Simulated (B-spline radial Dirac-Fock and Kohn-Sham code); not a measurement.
## EELS cross sections of the Sg O6 (5f5/2) edge

System: atomic seaborgium in the configuration [Rn] 5f14 6d4 7s2 (predicted ground configuration). Calculated with a radial atomic solver, using the first Born approximation with generalised oscillator strengths from a Dirac-Hartree-Slater potential (longitudinal and transverse terms; continuum final states only, so no white lines or fine structure). The edge is taken at 39.44 eV (orbital energy of the model).

Edge shape dσ/dE in barn per eV:

| E − edge (eV) | 100 kV, 100 mrad | 200 kV, 10 mrad | 300 kV, 100 mrad |
| --- | --- | --- | --- |
| 1 | 1280 | 812 | 711 |
| 3 | 1270 | 799 | 704 |
| 6 | 1220 | 758 | 676 |
| 10 | 1200 | 722 | 659 |
| 15 | 1230 | 721 | 675 |
| 20 | 1330 | 775 | 730 |
| 30 | 1810 | 1090 | 1010 |
| 40 | 2530 | 1570 | 1430 |
| 50 | 3290 | 2070 | 1870 |
| 65 | 4330 | 2710 | 2470 |
| 80 | 4690 | 2880 | 2680 |
| 100 | 3740 | 2200 | 2130 |
| 125 | 1980 | 1080 | 1120 |
| 150 | 901 | 429 | 502 |
| 200 | 232 | 64.2 | 122 |
| 250 | 112 | 15.2 | 56.8 |
| 300 | 82.8 | 10.6 | 42.4 |

For the first setting the maximum lies 80 eV above the edge, a delayed edge: the centrifugal barrier keeps slow electrons of high angular momentum away from the core. The intensity 300 eV above the edge is 1.8 % of the maximum.
